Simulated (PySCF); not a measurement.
mesitylene (C$_{9}$H$_{12}$), singlet, at a GFN2-xTB geometry. Base run: CCSD(T)/STO-3G run with PySCF.

The PySCF input:
```python
from pyscf import gto, scf, cc

mol = gto.M(
    atom='''
C    -2.43977067   -1.55518866   -0.09872202
C    -1.17708094   -0.74857989   -0.03460150
C    -1.22028180    0.63706331   -0.09221986
C    -0.05733351    1.39342561   -0.05578182
C    -0.12133910    2.89132726   -0.09203453
C     1.16335745    0.74088573    0.04109994
C     1.23408869   -0.64376726    0.10028694
C     2.56139362   -1.33719340    0.18111157
C     0.05665165   -1.37684850    0.06069939
H    -2.33594721   -2.48355683    0.45850631
H    -3.28028452   -0.99393173    0.30309087
H    -2.66752655   -1.80829222   -1.13496674
H    -2.17658974    1.13653249   -0.16531012
H    -0.21466574    3.28448071    0.92109888
H    -0.98249537    3.22945622   -0.66408556
H     0.78140926    3.30815393   -0.53277160
H     2.07519379    1.32131061    0.07255664
H     3.29708597   -0.71106919    0.68081977
H     2.47529639   -2.27892706    0.71853165
H     2.92943154   -1.55453573   -0.82240369
H     0.10097980   -2.45636624    0.10590487
''',
    basis='sto-3g',
    verbose=4,
)

mf = scf.RHF(mol)
mf.kernel()

mycc = cc.CCSD(mf)
mycc.kernel()
et = mycc.ccsd_t()
print('E(CCSD(T)) = %.10f' % (mycc.e_tot + et))
```

Each row names what was changed in the base input (with any setting that the change needs).

```json
[
 {"change": "base", "ΔE vs base (kcal/mol)": "0.000", "MP2 correlation (Eh)": "-0.50286", "CC correlation without the perturbative part (Eh)": "-0.61949", "basis functions": "57", "core-seconds (rough)": "9"},
 {"change": "method = mp2", "ΔE vs base (kcal/mol)": "___", "MP2 correlation (Eh)": "-0.50286", "CC correlation without the perturbative part (Eh)": "-", "basis functions": "57", "core-seconds (rough)": "2"},
 {"change": "cc.direct = True", "ΔE vs base (kcal/mol)": "0.000", "MP2 correlation (Eh)": "-0.50286", "CC correlation without the perturbative part (Eh)": "-0.61949", "basis functions": "57", "core-seconds (rough)": "30"},
 {"change": "cart = on", "ΔE vs base (kcal/mol)": "0.000", "MP2 correlation (Eh)": "-0.50286", "CC correlation without the perturbative part (Eh)": "-0.61949", "basis functions": "57", "core-seconds (rough)": "9"},
 {"change": "cc.diis_space = 10", "ΔE vs base (kcal/mol)": "0.000", "MP2 correlation (Eh)": "-0.50286", "CC correlation without the perturbative part (Eh)": "-0.61949", "basis functions": "57", "core-seconds (rough)": "8"},
 {"change": "cc.conv_tol = 1e-5", "ΔE vs base (kcal/mol)": "0.000", "MP2 correlation (Eh)": "-0.50286", "CC correlation without the perturbative part (Eh)": "-0.61949", "basis functions": "57", "core-seconds (rough)": "8"},
 {"change": "frozen = 10", "ΔE vs base (kcal/mol)": "___", "MP2 correlation (Eh)": "___", "CC correlation without the perturbative part (Eh)": "___", "basis functions": "57", "core-seconds (rough)": "4"},
 {"change": "cc.diis_space = 3", "ΔE vs base (kcal/mol)": "0.000", "MP2 correlation (Eh)": "-0.50286", "CC correlation without the perturbative part (Eh)": "-0.61949", "basis functions": "57", "core-seconds (rough)": "9"},
 {"change": "frozen = 8", "ΔE vs base (kcal/mol)": "2.27", "MP2 correlation (Eh)": "-0.49884", "CC correlation without the perturbative part (Eh)": "-0.61596", "basis functions": "57", "core-seconds (rough)": "5"},
 {"change": "frozen = 9", "ΔE vs base (kcal/mol)": "2.48", "MP2 correlation (Eh)": "-0.49846", "CC correlation without the perturbative part (Eh)": "-0.61563", "basis functions": "57", "core-seconds (rough)": "4"}
]
```

Complete the blanks.


- method = mp2, ΔE vs base (kcal/mol): 79.7
- frozen = 10, ΔE vs base (kcal/mol): 20.73
- frozen = 10, MP2 correlation (Eh): -0.47720
- frozen = 10, CC correlation without the perturbative part (Eh): -0.58681
